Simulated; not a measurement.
Values are calculated unless marked as measured or tabulated.
All-electron atom: the berkelium ion Bk45+ in [Kr] 4d10 4f6. Level of theory: non-relativistic Kohn-Sham, PBE, spin-polarised, spherical densities, point nucleus; open shells are filled with parallel spins first (spin-orbit coupling, left out, can overturn this in heavy ions); relativity is left out, which matters for an element this heavy (a radial shooting solver on a logarithmic mesh with Libxc functionals).

Unscreened Slater integrals over Kohn-Sham orbitals (eV). They are taken over the spin-up orbitals.

\begin{tabular}{lr}
integral & value \\ \hline
F0(4f,4f) & 86.988 \\
F2(4f,4f) & 46.689 \\
F4(4f,4f) & 30.629 \\
F6(4f,4f) & 22.464 \\
F0(4f,4d) & 81.820 \\
F2(4f,4d) & 40.669 \\
F4(4f,4d) & 26.333 \\
G1(4f,4d) & 40.532 \\
G3(4f,4d) & 28.301 \\
G5(4f,4d) & 20.897 \\
F0(4f,4p) & 80.058 \\
F2(4f,4p) & 39.669 \\
G2(4f,4p) & 29.339 \\
G4(4f,4p) & 21.970 \\
F0(4f,4s) & 79.514 \\
G3(4f,4s) & 24.322 \\
F0(4d,4d) & 78.871 \\
F2(4d,4d) & 40.373 \\
F4(4d,4d) & 27.495 \\
F0(4d,4p) & 77.315 \\
F2(4d,4p) & 39.668 \\
G1(4d,4p) & 48.106 \\
G3(4d,4p) & 31.126 \\
F0(4d,4s) & 76.796 \\
G2(4d,4s) & 36.580 \\
F0(4p,4p) & 76.115 \\
F2(4p,4p) & 39.857 \\
F0(4p,4s) & 75.636 \\
G1(4p,4s) & 50.977 \\
F0(4s,4s) & 75.217 \\
\end{tabular}

Derived for the open shells (J is the average intra-shell exchange parameter used in DFT+U). 4f: F4/F2 = 0.656, F6/F2 = 0.481, J = (286 F2 + 195 F4 + 250 F6)/6435 = 3.876 eV.

Time and hardware: the calculation behind this took 0.17 s on one thread (processor not recorded).
